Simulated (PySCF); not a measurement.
## C₆ coefficients of unlike pairs at PBE0

Calculated with PySCF 2.14 from the dipole response of each species, C₆(A,B) = (3/π) ∫ α_A(iu) α_B(iu) du, in atomic units, from isotropic polarisabilities. For ions this is the dispersion term alone; charge-induced terms of lower order in 1/R come first.

```csv
species,configuration,basis,relativity,α (bohr³),C₆ (like pair)
In,[Kr] 4d10 5s2 5p1 (2P),aug-cc-pV5Z-PP with ECP28MDF (8s8p6d4f3g2h),core potential,74.96,772.3
Tc⁺,[Kr] 4d5 5s1 (7S),"aug-cc-pVTZ-PP with one added diffuse shell each of s, p, d, f, g type with ECP28MDF (7s7p6d4f3g)",core potential,35.90,266.9
Rn⁺,[Xe] 4f14 5d10 6s2 6p5 (2P),aug-cc-pwCVTZ-PP with ECP60MDF (8s7p6d4f1g),core potential,22.08,225.0
Br,[Ar] 3d10 4s2 4p5 (2P),aug-cc-pVQZ-DK (8s7p5d3f2g),spin-free X2C,21.30,171.1
```

(1) Estimate C₆ for Br with Tc⁺.

No spin-orbit coupling is included.

The other pairs:

```json
{"pair": "Br, In", "C₆": "336.1"}
{"pair": "Br, Rn⁺", "C₆": "195.0"}
{"pair": "Tc⁺, In", "C₆": "446.5"}
{"pair": "Rn⁺, In", "C₆": "371.6"}
{"pair": "Rn⁺, Tc⁺", "C₆": "234.7"}
```

Answers

(1) The integral gives 208.7. The combination rule 2 C_A C_B / (C_A α_B/α_A + C_B α_A/α_B) gives 204.4 and the geometric mean 213.7.
